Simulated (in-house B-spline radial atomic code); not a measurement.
Removal energies of one electron outside the 1s2 core along the 3-electron series, with the parts due to correlation (partial-wave tail included) and to Breit and QED terms, both contained in the total; recoil is left out. Computed with an all-electron radial atomic-structure program (B-spline basis): frozen-core Dirac-Hartree-Fock with a screened correlation potential.

| ion | Z | removal energy of 2s1/2 (eV) | correlation part of 2s1/2 (eV) | Breit and QED part of 2s1/2 (eV) | removal energy of 3d3/2 (eV) | correlation part of 3d3/2 (eV) | Breit and QED part of 3d3/2 (eV) |
| --- | --- | --- | --- | --- | --- | --- | --- |
| Fm97+ | 100 | 40481.4 | 0.26889 | -115.38 | 15184 | 0.035975 | -1.0258 |
| Md98+ | 101 | ? | ? | ? | ? | ? | ? |
| No99+ | 102 | ? | ? | ? | ? | ? | ? |
| Lr100+ | 103 | 43718.4 | 0.29126 | -130.44 | 16175.2 | 0.035377 | -1.1665 |
| Rf101+ | 104 | 44848.8 | 0.2943 | -135.86 | 16513.6 | 0.035143 | -1.2173 |
| Db102+ | 105 | 46006.1 | 0.29748 | -141.5 | 16856.1 | 0.034895 | -1.2702 |
| Sg103+ | 106 | 47191.4 | 0.30123 | -147.38 | 17202.6 | 0.034749 | -1.3252 |
| Bh104+ | 107 | 48405.7 | 0.30457 | -153.52 | 17553.2 | 0.034485 | -1.3826 |

(1) Fill in the row of Md98+.

(2) Fill in the row of No99+.

Results:

(1) removal energy of 2s1/2 (eV): 41536.1; correlation part of 2s1/2 (eV): 0.27071; Breit and QED part of 2s1/2 (eV): -120.21; removal energy of 3d3/2 (eV): 15510.4; correlation part of 3d3/2 (eV): 0.035763; Breit and QED part of 3d3/2 (eV): -1.0708.

(2) removal energy of 2s1/2 (eV): 42615.2; correlation part of 2s1/2 (eV): 0.28904; Breit and QED part of 2s1/2 (eV): -125.22; removal energy of 3d3/2 (eV): 15840.8; correlation part of 3d3/2 (eV): 0.035569; Breit and QED part of 3d3/2 (eV): -1.1177.

Cost: 7 timed runs behind this took 5.4 to 14 s of wall time each (median 8.1 s), on one thread (processor not recorded).
